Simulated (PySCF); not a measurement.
All values below come from PBE-D3(BJ)/def2-TZVP // PBE-D3(BJ)/def2-SVP (PySCF). Gas-phase values, no solvent. One relaxed conformer stands for a flexible species; it need not be the lowest. 

Reference species: [Zr(OH)4(pyridine)] (neutral, multiplicity 1).

```
Quantity     Value
--------  --------
HOMO      -6.20 eV
```

Changed species: [Zr(OH)4(O(CH3)2)] (adduct with O(CH3)2; the reference has adduct with pyridine).

### Question
What does the change do to the HOMO?

### Answer
the HOMO drops by 0.18 eV, to -6.38 eV.
